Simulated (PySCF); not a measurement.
Electron correlation in Rh²⁺ (rhodium, charge +2)

[Kr] 4d7, high-spin 4F determinant. Calculation: PySCF 2.14, in x2c-TZVPPall (8s6p6d2f1g, 79 functions); the spin-free X2C one-electron Hamiltonian (Gaussian nucleus). Frozen: [Ar] 3d10; 15 electrons correlated.

```tsv
level	correlation energy (mhartree)
CCSD	-443.57
(T)	-9.40
CCSD(T)	-452.97
```

Diagnostics: T1 = 0.0042, D1 = 0.0086, largest double amplitude 0.025.

Task: Is a single reference adequate?

Result: Yes, within this model without spin-orbit coupling: T1 lies below 0.03 and no double amplitude reaches 0.07.

This basis was not built for core-valence correlation, so the inner-shell part is incomplete.
